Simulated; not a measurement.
The nobelium ion No59+, configuration [Kr] 4d7 (the NIST ground configuration).

Method: Dirac Kohn-Sham, relativistic LDA (MacDonald-Vosko exchange, VWN5 correlation), spin-unpolarised, spherical densities, finite nucleus; open shells fill j = l - 1/2 first; Fermi nuclear charge, rms radius 5.9 fm (estimated from 0.836 A^(1/3) + 0.57 fm); computed with a radial shooting solver on a logarithmic mesh with Libxc functionals.

Energy parts (hartree):
| part | energy |
|---|---|
| total | -33931.1239 |
| kinetic | 44837.0673 |
| electron-nucleus | -84887.9531 |
| Hartree | 6446.0245 |
| exchange-correlation | -326.2626 |

Orbitals (lengths in bohr, moments of r in powers of bohr; <r^-3> diverges for s and p1/2; r(max) is where P^2 peaks):
orbital  occ.  eigenvalue (hartree)    r(max)      <r>  <1/r>  <r^-3>  small-component weight
1s1/2       2             -5567.673  0.006684  0.01169  148.4       -                1.61e-01
2s1/2       2             -1181.088   0.04137  0.04809  38.54       -                3.89e-02
2p1/2       2             -1148.848   0.02851  0.03828  38.60       -                3.92e-02
2p3/2       4             -914.5991   0.03878  0.04988  25.63   51180                3.16e-02
3s1/2       2             -394.2561    0.1171   0.1248  13.98       -                1.38e-02
3p1/2       2             -379.5199    0.1075   0.1163  13.90       -                1.38e-02
3p3/2       4             -322.7768    0.1272   0.1362  10.46   13690                1.16e-02
3d3/2       4             -300.2844   0.09678   0.1166  10.34    2462                1.15e-02
3d5/2       6             -289.4041    0.1018   0.1222  9.725    1778                1.10e-02
4s1/2       2             -180.0621    0.2501   0.2537  6.491       -                6.04e-03
4p1/2       2             -173.3365    0.2441   0.2484  6.412       -                5.97e-03
4p3/2       4             -154.6434    0.2759   0.2785  5.210    4713                5.22e-03
4d3/2       4             -144.5105    0.2588   0.2653  5.089   852.2                5.04e-03
4d5/2       3             -140.9044    0.2670   0.2732  4.870   602.9                4.87e-03

The highest occupied level is 4d5/2 at -3834.2 eV. For comparison, the ionisation energy in NIST's Atomic Spectra Database is 3878 eV (theoretical). In exact Kohn-Sham theory the highest level is minus the ionisation energy, but local and semilocal functionals leave it too shallow, through self-interaction and a potential that decays too fast; potentials with the right tail come closer. Summed over all electrons, <r^2> = 1.562 bohr^2, which gives a Langevin (diamagnetic) susceptibility term of -1.24 x 10^-6 cm^3/mol. The density falls to 0.001 e/bohr^3 at r = 0.77 bohr. The electron density at the nucleus is 1.419e+07 e/bohr^3.

Beside tabulated values, note that spin-unpolarised runs miss the spin-polarisation part of the exchange energy of open shells.

Timing: the calculation behind this took 0.09 s of wall time on one thread (processor not recorded).
